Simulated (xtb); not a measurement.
H7Si3, charge +1, singlet, geometry from GFN2-xTB (a state made from the parent by changing its charge).

The xtb input:
```
$ xtb mol.xyz --gfn 2 --chrg 1 --json

# file mol.xyz
10

Si     1.99021143     0.48810223    -0.27569413
Si     0.02973324    -0.83196335    -0.18771791
Si    -1.95702212     0.31208490     0.45284327
H      3.42755488     0.24164392    -0.08415758
H      2.00307832     1.91755025    -0.60949375
H      0.09035199    -1.37894484    -1.55796462
H      0.50634798    -1.92392707     0.68489403
H     -3.04730110    -0.65603819     0.44410341
H     -2.15722693     1.38834973    -0.51630882
H     -1.70372071     0.85623309     1.78689012
```

Q: Predict the partial charges in atom order from GFN2-xTB run with xtb.

A: Si1 0.47, Si2 0.35, Si3 0.41, H4 0.04, H5 0.01, H6 -0.05, H7 -0.05, H8 -0.05, H9 -0.07, H10 -0.07

Q: Predict the HOMO-LUMO gap from GFN2-xTB.

A: 1.86 eV

Q: Estimate the total energy that GFN2-xTB returns for this input.

A: -8.3057 Eh
